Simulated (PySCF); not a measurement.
C4H15OSi2 (SMILES C[SiH](C)[OH+][SiH](C)C), charge +1, singlet, at a GFN2-xTB geometry.

PySCF was given this input:
```python
from pyscf import gto, scf, mcscf
import numpy

mol = gto.M(
    atom='''
C     2.28470651    1.27939609   -0.90351393
Si    1.57433853   -0.40914669   -0.45366411
C     2.48657435   -1.36470123    0.89609590
O     0.02796578   -0.02281243    0.39733461
Si   -1.61892686    0.44551856   -0.17984160
C    -2.32609212    1.23379166    1.38401694
C    -2.39865519   -1.18644515   -0.71545565
H     1.61236916    1.85241004   -1.53769491
H     3.21973148    1.17013866   -1.44524253
H     2.49651203    1.88213781   -0.02161200
H     1.03141715   -1.19944590   -1.54890401
H     1.92834542   -2.23244734    1.24177937
H     3.43598860   -1.73149924    0.51864930
H     2.71323531   -0.74641592    1.76362631
H     0.09544606   -0.07785786    1.35608646
H    -1.22791765    1.35973652   -1.24295224
H    -1.71813037    2.06096939    1.74493163
H    -2.43436151    0.51893123    2.19858016
H    -3.31593391    1.63356748    1.18707368
H    -1.82605901   -1.67809761   -1.49838572
H    -3.39924974   -1.02370090   -1.10533205
H    -2.49008404   -1.88738128    0.11294008
''',
    basis='sto-3g',
    charge=1,
    verbose=4,
)

mf = scf.RHF(mol)
mf.kernel()
mc = mcscf.CASSCF(mf, 6, 4)
mc.fix_spin_(ss=0.0)
mc = mc.state_average_([0.5, 0.5])
mc.kernel()
```

Task: What SCF-reference HOMO-LUMO gap does SA2-CASSCF(4,6)/STO-3G (PySCF) give?

Result: 18.80 eV

Task: Predict the total energy of the lowest state from SA2-CASSCF(4,6)/STO-3G.

Result: -803.4471 Eh

Task: Predict the SCF-reference Mulliken (on the basis functions themselves) charges in atom order from SA2-CASSCF(4,6)/STO-3G.

Result: C1 -0.37, Si2 0.96, C3 -0.38, O4 -0.47, Si5 0.96, C6 -0.38, C7 -0.37, H8 0.08, H9 0.09, H10 0.08, H11 -0.12, H12 0.08, H13 0.09, H14 0.08, H15 0.27, H16 -0.12, H17 0.08, H18 0.08, H19 0.09, H20 0.08, H21 0.09, H22 0.08

Task: What is the computed number of basis functions (SA2-CASSCF(4,6)/STO-3G)?

Result: 58

Task: Predict the SCF-reference HOMO energy from SA2-CASSCF(4,6)/STO-3G.

Result: -15.08 eV

Task: What is the computed nuclear repulsion energy (SA2-CASSCF(4,6)/STO-3G)?

Result: 478.3044 Eh
